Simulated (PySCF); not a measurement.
Sr, charge +2, singlet (a state made from the parent by changing its charge) (core potentials on Sr); CAMB3LYP/def2-SVP run with PySCF.

PySCF was given this input:
```python
from pyscf import gto, scf, dft

mol = gto.Mole()
mol.atom = '''
    Sr    0.00000000    0.00000000    0.00000000
'''
mol.basis = 'def2-svp'
mol.ecp = {'Sr': 'def2-svp'}
mol.charge = 2
mol.verbose = 5
mol.build()

mf = dft.RKS(mol)
mf.xc = 'camb3lyp'
mf.kernel()
```

Question: Write the output that PySCF gives for this input, abridged.

Answer: 
```
PySCF version 2.14.0

[INPUT] verbose = 5
[INPUT] max_memory = 4000
[INPUT] num. atoms = 1
[INPUT] num. electrons = 8
[INPUT] charge = 2
[INPUT] spin (= nelec alpha-beta = 2S) = 0
[INPUT] symmetry False subgroup None
[INPUT] Mole.unit = angstrom
[INPUT] Symbol           X                Y                Z      unit          X                Y                Z       unit  Magmom
[...]
[INPUT] ---------------- BASIS SET ----------------
[INPUT] l, kappa, [nprim/nctr], expnt,             c_1 c_2 ...
[INPUT] Sr
[...]
                                3.0691274814      -0.64852205985
                                0.70675488028     0.62064729022
[...]
                                1.664234          0.37856824234
                                0.59455471858     0.59874487803
                                0.26152621998     0.35314019512
[...]
                                0.996656          0.108098
                                0.390735          0.27854
                                0.12277           0.477318
[...]
nuclear repulsion = 0
number of shells = 9
number of NR pGTOs = 49
number of NR cGTOs = 23
basis = def2-svp
ecp = {'Sr': 'def2-svp'}

******** <class 'pyscf.dft.rks.RKS'> ********
method = RKS
initial guess = minao
damping factor = 0
level_shift factor = 0
DIIS = <class 'pyscf.scf.diis.CDIIS'>
diis_start_cycle = 1
diis_space = 8
diis_damp = 0
SCF conv_tol = 1e-09
SCF conv_tol_grad = None
SCF max_cycles = 50
direct_scf = True
direct_scf_tol = 1e-13
XC library pyscf.dft.libxc version 7.1.2
    S. Lehtola, C. Steigemann, M. J. T. Oliveira, and M. A. L. Marques,  SoftwareX 7, 1–5 (2018)
XC functionals = camb3lyp
    T. Yanai, D. P. Tew, and N. C. Handy,  Chem. Phys. Lett. 393, 51 (2004)
radial grids:
    Treutler-Ahlrichs [JCP 102, 346 (1995); DOI:10.1063/1.469408] (M4) radial grids

becke partition: Becke, JCP 88, 2547 (1988); DOI:10.1063/1.454033
pruning grids: <function nwchem_prune>
grids dens level: 3
symmetrized grids: False
atomic radii adjust function: <function treutler_atomic_radii_adjust>
small_rho_cutoff = 0
Set gradient conv threshold to 3.16228e-05
Initial guess from minao.
atom Sr rad-grids = 95, ang-grids = [ 50  50  50  50  50  50  50  50  50  50  50  50  50  50  50  50  50  50
  50  50  50  50  50  50  50  50  50  50  50  86  86  86  86  86  86  86
  86  86  86  86  86  86  86  86  86  86 350 350 350 350 350 350 350 350
 350 350 350 434 434 434 434 434 434 434 434 434 434 434 434 434 434 434
[...]
 -0.16957824 -0.10738601 -0.10738601 -0.10738601 29.11543621]
nelec by numeric integration = 7.999999999999995
E1 = -45.150781540252325  E2 = 15.122444892178635  Ecoul = 19.01837823132921  Exc = -3.895933339150573
cycle= 3 E= -30.0283366480737  delta_E= -0.0057  |g|= 0.00621  |ddm|= 0.252
[...]
  mo_energy =
[-2.20503394 -1.47525237 -1.47525237 -1.47525237 -0.44796929 -0.40111003
 -0.40111003 -0.40111003 -0.40111003 -0.40111003 -0.32187294 -0.32187294
 -0.32187294 -0.19486806 -0.16806369 -0.16806369 -0.16806369 -0.16806369
 -0.16806369 -0.10506424 -0.10506424 -0.10506424 29.12377396]
nelec by numeric integration = 7.9999999999999964
E1 = -45.14386219489624  E2 = 15.11551319225326  Ecoul = 19.009554683346277  Exc = -3.8940414910930166
cycle= 4 E= -30.028349002643  delta_E= -1.24e-05  |g|= 0.000276  |ddm|= 0.0128
[...]
  mo_energy =
[-2.20523388 -1.47540513 -1.47540513 -1.47540513 -0.4480353  -0.40121991
 -0.40121991 -0.40121991 -0.40121991 -0.40121991 -0.32193597 -0.32193597
 -0.32193597 -0.19492049 -0.16811086 -0.16811086 -0.16811086 -0.16811086
 -0.16811086 -0.10515978 -0.10515978 -0.10515978 29.1234458 ]
nelec by numeric integration = 7.999999999999996
E1 = -45.144248330291255  E2 = 15.115899299004724  Ecoul = 19.010046900797406  Exc = -3.894147601792681
cycle= 5 E= -30.0283490312865  delta_E= -2.86e-08  |g|= 8.23e-06  |ddm|= 0.000537
[...]
  mo_energy =
[-2.20522762 -1.47540021 -1.47540021 -1.47540021 -0.44803262 -0.40121632
 -0.40121632 -0.40121632 -0.40121632 -0.40121632 -0.3219327  -0.3219327
 -0.3219327  -0.19491622 -0.16810619 -0.16810619 -0.16810619 -0.16810619
 -0.16810619 -0.10515441 -0.10515441 -0.10515441 29.12344957]
nelec by numeric integration = 7.999999999999999
E1 = -45.14423771811351  E2 = 15.115888686802775  Ecoul = 19.010033387886384  Exc = -3.8941447010836097
cycle= 6 E= -30.0283490313107  delta_E= -2.42e-11  |g|= 3.35e-07  |ddm|= 1.47e-05
[...]
  mo_energy =
[-2.20522731 -1.47539997 -1.47539997 -1.47539997 -0.44803253 -0.40121616
 -0.40121616 -0.40121616 -0.40121616 -0.40121616 -0.32193262 -0.32193262
 -0.32193262 -0.19491618 -0.16810615 -0.16810615 -0.16810615 -0.16810615
 -0.16810615 -0.10515431 -0.10515431 -0.10515431 29.12345   ]
nelec by numeric integration = 7.999999999999998
E1 = -45.14423724296538  E2 = 15.115888211654617  Ecoul = 19.010032783298012  Exc = -3.894144571643394
Extra cycle  E= -30.0283490313108  delta_E= -3.2e-14  |g|= 2.27e-08  |ddm|= 6.21e-07
converged SCF energy = -30.0283490313108
```
